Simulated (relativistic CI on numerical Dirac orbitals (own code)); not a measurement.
**Level scheme of Db⁴³⁺**

Calculated at this level of theory: Dirac-Coulomb-Breit CI, separate exchange-only KLI orbitals for each configuration, model QED (radiative potential, 1s self-energy scaled to tabulated hydrogen-like ionisation energies), unscaled Slater integrals (own radial code, finite nucleus).

Configuration list (outside the closed core [Kr]): 4d¹⁰4f¹⁴5s², 4d¹⁰4f¹⁴5s5p, 4d¹⁰4f¹⁴5s5d, 4d¹⁰4f¹⁴5s5f, 4d¹⁰4f¹⁴5s5g, 4d¹⁰4f¹⁴5p5d, 4d¹⁰4f¹³5s²5p, 4d¹⁰4f¹⁴5s6s, 4d¹⁰4f¹³5s²5d, 4d¹⁰4f¹⁴5p5g, 4d¹⁰4f¹⁴5d5f, 4d¹⁰4f¹⁴5s6p, 4d¹⁰4f¹³5s²5f, 4d¹⁰4f¹⁴5s6d, 4d⁹4f¹⁴5s²5p, 4d¹⁰4f¹³5s²6s, 4d¹⁰4f¹⁴5s6f, 4d¹⁰4f¹⁴5p², 4d¹⁰4f¹³5p³, 4d¹⁰4f¹⁴5d², 4d¹⁰4f¹³5p5d², 4d¹⁰4f¹⁴5f², 4d¹⁰4f¹³5p5f², 4d¹⁰4f¹⁴5p5f, 4d¹⁰4f¹³5p²5f, 4d¹⁰4f¹⁴5g², 4d¹⁰4f¹³5p5g², 4d¹⁰4f¹⁴5d5g, 4d¹⁰4f¹³5p5d5g. Double excitations out of closed p, d and f shells are left out; levels of such configurations are missing from the list, as are those of other unlisted configurations, and high levels can miss mixing partners. These lack a partner that the ground configuration has and come out too high: 4d¹⁰4f¹³5s²5d, 4d⁹4f¹⁴5s²5p, 4d¹⁰4f¹³5s²6s, 4d¹⁰4f¹³5s²5f.

```
No.  Configuration  Term  J   E (eV)    %  Lifetime (s)
  1    4d¹⁰4f¹⁴5s²    ¹S  0    0.000  100              
  2   4d¹⁰4f¹⁴5s5p   ³P°  0   86.727  100              
  3   4d¹⁰4f¹⁴5s5p   ³P°  1   93.613   71      3.00e-11
  4    4d¹⁰4f¹⁴5p²    ³P  0  195.106   68      5.72e-12
  5   4d¹⁰4f¹⁴5s5p   ³P°  2  265.873  100      2.97e-08
  6   4d¹⁰4f¹⁴5s5p   ¹P°  1  278.814   71      4.11e-13
  7    4d¹⁰4f¹⁴5p²    ³P  1  367.604  100      5.40e-13
  8    4d¹⁰4f¹⁴5p²    ¹D  2  369.091   64      8.26e-13
  9  4d¹⁰4f¹³5s²5p    ³D  3  396.051   56      1.45e-08
 10  4d¹⁰4f¹³5s²5p    ³G  4  396.659   42      2.65e-03
 11   4d¹⁰4f¹⁴5s5d    ³D  1  417.996  100      3.25e-13
 12   4d¹⁰4f¹⁴5s5d    ³D  2  420.756   60      3.46e-13
 13  4d¹⁰4f¹³5s²5p    ³G  3  421.667   74      1.18e-07
 14  4d¹⁰4f¹³5s²5p    ³F  2  423.948   36      1.76e-12
 15   4d¹⁰4f¹⁴5s5d    ³D  3  449.727  100      1.34e-12
 16   4d¹⁰4f¹⁴5s5d    ¹D  2  455.729   70      1.15e-12
 17   4d¹⁰4f¹⁴5p5d   ³F°  2  510.725   75      8.45e-12
 18   4d¹⁰4f¹⁴5p5d   ³D°  1  523.971   52      2.50e-13
 19    4d¹⁰4f¹⁴5p²    ³P  2  547.865   64      2.80e-13
 20   4d¹⁰4f¹⁴5p5d   ³P°  2  549.692   48      1.24e-12
 21   4d¹⁰4f¹⁴5p5d   ³F°  3  550.105   50      1.60e-12
 22    4d¹⁰4f¹⁴5p²    ¹S  0  554.659   68      3.06e-13
 23  4d¹⁰4f¹³5s²5p    ³G  5  575.074  100      2.91e-08
 24  4d¹⁰4f¹³5s²5p    ¹D  2  575.817   54      1.57e-09
 25  4d¹⁰4f¹³5s²5p    ¹F  3  577.352   43      8.18e-09
 26  4d¹⁰4f¹³5s²5p    ³F  4  579.072   71      2.79e-08
 27  4d¹⁰4f¹³5s²5p    ³D  1  599.227  100      2.62e-09
 28  4d¹⁰4f¹³5s²5p    ³G  4  601.641   53      2.87e-08
 29  4d¹⁰4f¹³5s²5p    ³F  2  603.071   54      3.94e-09
 30  4d¹⁰4f¹³5s²5p    ³F  3  604.461   49      2.48e-08
 31   4d¹⁰4f¹⁴5s5f   ³F°  2  632.272  100      7.55e-13
 32   4d¹⁰4f¹⁴5s5f   ³F°  3  632.326   69      9.84e-13
 33   4d¹⁰4f¹⁴5s5f   ³F°  4  640.193   99      1.20e-12
 34   4d¹⁰4f¹⁴5s5f   ¹F°  3  643.473   67      1.03e-12
 35   4d¹⁰4f¹⁴5p5d   ³D°  2  694.317   51      2.16e-13
 36   4d¹⁰4f¹⁴5p5d   ³P°  0  696.483  100      2.24e-13
 37   4d¹⁰4f¹⁴5p5d   ³P°  1  697.837   60      2.19e-13
 38   4d¹⁰4f¹⁴5p5d   ³F°  3  699.256   48      2.04e-13
 39   4d¹⁰4f¹⁴5p5d   ³F°  4  720.090   99      5.44e-13
 40   4d¹⁰4f¹⁴5p5d   ³P°  2  725.215   46      4.47e-13
 41   4d¹⁰4f¹⁴5p5f    ³G  3  725.368   73      8.18e-13
 42  4d¹⁰4f¹³5s²5d   ³P°  2  726.548   63      3.66e-13
 43  4d¹⁰4f¹³5s²5d   ³H°  5  729.475   50      3.18e-13
 44   4d¹⁰4f¹⁴5p5f    ³F  2  730.598   46      8.45e-13
 45  4d¹⁰4f¹³5s²5d   ³F°  3  731.062   43      3.32e-13
 46  4d¹⁰4f¹³5s²5d   ³G°  4  732.444   45      3.15e-13
 47   4d¹⁰4f¹⁴5p5d   ³D°  3  735.090   59      3.17e-13
 48   4d¹⁰4f¹⁴5p5f    ³G  4  736.741   42      1.33e-12
 49   4d¹⁰4f¹⁴5p5d   ¹P°  1  736.889   65      3.97e-13
 50   4d¹⁰4f¹⁴5p5f    ³D  3  736.932   53      1.06e-12
 51   4d¹⁰4f¹⁴5s6s    ³S  1  738.614  100      1.26e-13
 52   4d¹⁰4f¹⁴5s6s    ¹S  0  743.708  100      1.37e-13
 53  4d¹⁰4f¹³5s²5d   ³H°  4  754.818   86      3.18e-13
 54  4d¹⁰4f¹³5s²5d   ³P°  1  755.042   46      3.10e-13
 55  4d¹⁰4f¹³5s²5d   ³F°  2  756.041   58      3.35e-13
 56  4d¹⁰4f¹³5s²5d   ³G°  3  758.697   71      3.18e-13
 57  4d¹⁰4f¹³5s²5d   ³H°  6  760.562  100      1.28e-12
 58  4d¹⁰4f¹³5s²5d   ¹D°  2  761.000   60      1.27e-12
 59  4d¹⁰4f¹³5s²5d   ³F°  4  763.823   63      1.26e-12
 60  4d¹⁰4f¹³5s²5d   ¹F°  3  763.867   48      1.26e-12
 61  4d¹⁰4f¹³5s²5d   ³G°  5  764.560   83      1.26e-12
 62  4d¹⁰4f¹³5s²5d   ¹P°  1  764.880   87      1.46e-13
 63   4f¹³5p³(2P°)    ³G  5  775.634   52              
 64   4f¹³5p³(2P°)    ³D  2  776.404   31              
 65   4f¹³5p³(4S°)    ³F  3  777.785   35              
 66   4f¹³5p³(2P°)    ³F  4  779.538   50              
 67  4d¹⁰4f¹³5s²5d   ³P°  0  782.843  100      1.37e-12
 68  4d¹⁰4f¹³5s²5d   ³D°  1  785.881   54      9.94e-13
 69  4d¹⁰4f¹³5s²5d   ³H°  5  787.121   50      1.28e-12
 70  4d¹⁰4f¹³5s²5d   ³D°  2  788.002   51      1.29e-12
```

Energies count from the lowest computed level; ° marks odd parity; lifetimes are radiative, by E1, M1, E2, M2, E3 decay to levels of this space only; some are left blank where a channel outside the calculation adds to the decay or the decay crosses a small, uncertain gap. Percentages are summed over parent terms; the parents shown are those of the largest component, closed shells are left out there.

The mean weight of the leading LS term, summed over parents, in these 70 levels is 67 %, and that of the leading jj configuration (from the same eigenvectors) 98 %, so jj coupling describes them better and the LS labels are nominal.

At this charge energies of transitions that change n are usually good to better than 1 %, and those within a shell (Δn = 0) to a few per cent.

LS names give the leading component of a level, which can be under half, so a name can repeat, a term be missing and a line seem to break the LS rules.

Run time: the calculation behind this took 8.5 s of wall time on one thread of Intel Xeon Platinum 8375C (Ice Lake). The host was shared, so the time is rough.
